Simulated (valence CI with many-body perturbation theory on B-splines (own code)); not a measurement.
## Forbidden lines of Cn LXXXII

Computed by valence CI with perturbative core correlation (CI+MBPT): three valence electrons over a frozen Dirac-Fock core [Ar] 3d10, radial functions for each j: 11 s, 11 p, 10 d, 8 f, 5 g, 2 h, with the one-electron correlation potential Σ1, the two-electron term Σ2, the three-electron term Σ3, Breit, model QED; selected CI, second order for the rest, scaled by the run's own slope (own B-spline code, finite nucleus).

The last digits are not significant, and no measured levels were compared; by estimate large intervals hold to a few tenths of a per cent, small ones and those within an open d or f shell to about a per cent. The list stops below the first excitations out of the core. The start configuration was taken from a lighter ion of the sequence.

Lines 1 to 16 of 16 in falling wavelength, among levels below 26284 × 10³ cm⁻¹, chosen from the decays that carry over 1 % of a level's rate. Wavelengths and rates use the calculated energies. Electric multipoles are in the length gauge with retardation, E1 and E2 with the static RPA response of the core. M1 uses the relativistic operator with retardation. Weak lines are less certain than strong ones. Lines between different terms over intervals too small for the method are left out, as are lines whose strength nearly cancels.

Levels are named by their leading jj configuration (3d3/2^4 stands for four electrons in 3d with j = 3/2), which in mixed levels can hold well under half, so a name can repeat and another be missing. Letters in brackets count levels of one name in rising energy.

| λ vac (nm) | Upper | Lower | Type | A (s⁻¹) | Branch % |
| --- | --- | --- | --- | --- | --- |
| 1.343 | (4s 4p3/2 4d5/2) J=9/2 | (4s 4p1/2 4d5/2) J=5/2 [b] | E2 | 9.46e+07 | 1.4 |
| 1.328 | (4s 4p3/2 4d5/2) J=9/2 | (4s 4p1/2 4d5/2) J=7/2 | M1 | 3.45e+09 | 51.5 |
| 1.328 | (4s 4p3/2 4d5/2) J=9/2 | (4s 4p1/2 4d5/2) J=7/2 | E2 | 5.04e+08 | 7.5 |
| 1.309 | (4s 4p3/2 4d5/2) J=9/2 | (4s 4p1/2 4d5/2) J=5/2 [a] | E2 | 9.73e+08 | 14.5 |
| 1.299 | (4s 4p1/2 4p3/2) J=5/2 | (4s 4p1/2^2) J=1/2 | E2 | 1.32e+09 | 2.5 |
| 1.285 | (4s^2 4p3/2) J=3/2 | (4s^2 4p1/2) J=1/2 | M1 | 3.51e+09 | 30.6 |
| 1.285 | (4s^2 4p3/2) J=3/2 | (4s^2 4p1/2) J=1/2 | E2 | 1.69e+09 | 14.7 |
| 0.8507 | (4s 4p1/2 4d3/2) J=5/2 | (4s^2 4p1/2) J=1/2 | E2 | 1.02e+10 | 7.2 |
| 0.8428 | (4p1/2^2 4d3/2) J=3/2 | (4s 4p1/2^2) J=1/2 | E2 | 1.61e+10 | 3.8 |
| 0.7505 | (4s 4p1/2 4d5/2) J=5/2 [b] | (4s^2 4p1/2) J=1/2 | E2 | 2.81e+10 | 1.3 |
| 0.7486 | (4p1/2^2 4d5/2) J=5/2 | (4s 4p1/2^2) J=1/2 | E2 | 2.25e+10 | 1.0 |
| 0.7450 | (4p1/2 4d3/2 4d5/2) J=1/2 | (4s 4p1/2 4d3/2) J=3/2 [a] | E2 | 2.57e+10 | 1.0 |
| 0.7108 | (4s 4p1/2 4f5/2) J=5/2 [b] | (4s 4p1/2^2) J=1/2 | E2 | 2.83e+10 | 1.8 |
| 0.7106 | (4s 4p1/2 4f5/2) J=3/2 | (4s 4p1/2^2) J=1/2 | E2 | 2.78e+10 | 1.5 |
| 0.7087 | (4s^2 4f5/2) J=5/2 | (4s^2 4p1/2) J=1/2 | E2 | 2.76e+10 | 1.9 |
| 0.7053 | (4s 4p3/2 4f5/2) J=1/2 | (4s 4p1/2 4p3/2) J=3/2 [a] | E2 | 2.11e+10 | 1.2 |

The calculation behind this needed 88 s (wall time) on one thread of Arm Neoverse V2. The host was shared with other jobs, which can slow a run.
